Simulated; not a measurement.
All-electron atom: the astatine ion At42+ in [Kr] 4d7. Calculated with a radial shooting solver on a logarithmic mesh with Libxc functionals: scalar-relativistic Kohn-Sham, exchange-only LDA, spin-polarised, spherical densities, point nucleus; open shells are filled with parallel spins first (spin-orbit coupling, left out, can overturn this in heavy ions).

Unscreened Slater integrals over Kohn-Sham orbitals (hartree). They are taken over the spin-up orbitals.

| integral | value |
|---|---|
| F0(4d,4d) | 2.5483 |
| F2(4d,4d) | 1.2977 |
| F4(4d,4d) | 0.88413 |
| F0(4d,4p) | 2.5427 |
| F2(4d,4p) | 1.3013 |
| G1(4d,4p) | 1.6169 |
| G3(4d,4p) | 1.0365 |
| F0(4d,4s) | 2.5958 |
| G2(4d,4s) | 1.2941 |
| F0(4p,4p) | 2.5444 |
| F2(4p,4p) | 1.3239 |
| F0(4p,4s) | 2.5961 |
| G1(4p,4s) | 1.7470 |
| F0(4s,4s) | 2.6534 |

Derived for the open shells (J is the average intra-shell exchange parameter used in DFT+U). 4d: Racah B = F2/49 - 5 F4/441 = 0.01646 hartree, C = 35 F4/441 = 0.07017 hartree, C/B = 4.26, F4/F2 = 0.681, J = (F2 + F4)/14 = 0.1558 hartree.

Cost: the calculation behind this took 0.2 s of wall time on one thread (processor not recorded).
